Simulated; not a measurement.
Reaction (ligand exchange at the Si–C bond): `[CH3][AlH][CH2][SiH2]F` + `NC[SiH3]` → `F[SiH2]NC[SiH3]` + `[CH3][AlH][CH3]`

Program: an electronic-structure code. Geometries: PBE0-D4/def2-TZVP. ΔE: electronic, gas phase. CCSD(T)/CBS is the MP2 limit (def2-TZVPP, def2-QZVPP) plus CCSD(T) − MP2 in def2-TZVPP, frozen cores. One conformer a species, not always the lowest.

`[CH3][AlH][CH2][SiH2]F`:

Cartesian coordinates in Å:
```
C 1.038 -1.893 -0.879
Al -0.505 -1.178 0.072
C -1.018 0.704 -0.124
Si -0.015 1.915 0.827
F -0.502 3.423 0.569
H 0.777 -2.793 -1.446
H 1.490 -1.176 -1.569
H 1.813 -2.198 -0.166
H -1.377 -2.107 1.023
H -2.069 0.813 0.165
H -0.921 0.957 -1.188
H -0.127 1.677 2.290
H 1.415 1.855 0.425
```

`NC[SiH3]`:

```xyz
10

N    -0.391    1.025   -1.043
C    -0.516    0.408    0.272
Si    0.565   -1.132    0.371
H     0.558    1.335   -1.208
H    -0.989    1.837   -1.127
H    -1.552    0.082    0.411
H    -0.286    1.072    1.121
H     1.969   -0.772    0.026
H     0.096   -2.174   -0.578
H     0.544   -1.681    1.755
```

`F[SiH2]NC[SiH3]`:

Z-matrix (Å, degrees):
```
Si
N 1 1.696
F 1 1.605 2 114.7
H 1 1.480 2 107.2 3 118.0
H 1 1.480 2 109.2 3 -117.8
C 2 1.453 1 128.2 3 72.8
H 2 1.009 1 116.6 3 -88.2
Si 6 1.891 2 116.9 1 27.4
H 6 1.098 2 109.8 1 146.9
H 6 1.100 2 112.0 1 -95.7
H 8 1.486 6 111.7 2 -63.2
H 8 1.485 6 111.6 2 59.4
H 8 1.487 6 105.9 2 178.3
```

`[CH3][AlH][CH3]`:

```xyz
10

C    -0.778    1.380    0.688
Al    0.551   -0.036    0.472
C     0.424   -1.331   -0.986
H    -0.884    1.965   -0.232
H    -0.548    2.071    1.502
H    -1.767    0.949    0.888
H     1.762   -0.164    1.501
H    -0.404   -1.135   -1.671
H     1.349   -1.354   -1.573
H     0.295   -2.344   -0.589
```

```tsv
species	CCSD(T)/CBS(def2) energy (Eh)
`[CH3][AlH][CH2][SiH2]F`	-711.88648
`NC[SiH3]`	-386.02732
`F[SiH2]NC[SiH3]`	-775.59497
`[CH3][AlH][CH3]`	-322.33576
```

(1) Work out ΔE.

Largest T1 diagnostic among the species: 0.011.

## Answers

(1) ΔE = (-775.59497) + (-322.33576) − (-711.88648) − (-386.02732) = -0.01693 Eh = -10.6 kcal/mol.

The D4 term adds −1.0 kcal/mol with B3LYP and −0.5 kcal/mol with PBE0; it sums over pairs of atoms, weighted by their polarisabilities, and B3LYP, whose exchange is more repulsive, gets the larger term.

B3LYP here is the variant with VWN-RPA as its local correlation; programs differ in this.

Wall times of runs on species here (10 to 13 atoms): PBE0-D4/def2-TZVPP single point (4 runs), 1.9 to 4.2 s each on 2 to 4 threads; PBE0-D4/def2-TZVP relaxation (4 runs), 12 to 76 s each on 2 to 4 threads; MP2/def2-QZVPP single point (4 runs), 14 to 34 s each on 2 to 4 threads; CCSD(T)/def2-TZVPP single point (4 runs), 38 s to 4.6 min each on 2 to 4 threads; PBE0-D4/def2-TZVP vibrational analysis (2 runs), 81 to 90 s each on 2 threads. They ran on various Arm Neoverse and Intel Xeon processors (where recorded). Some hosts were shared, and the program was a development build.
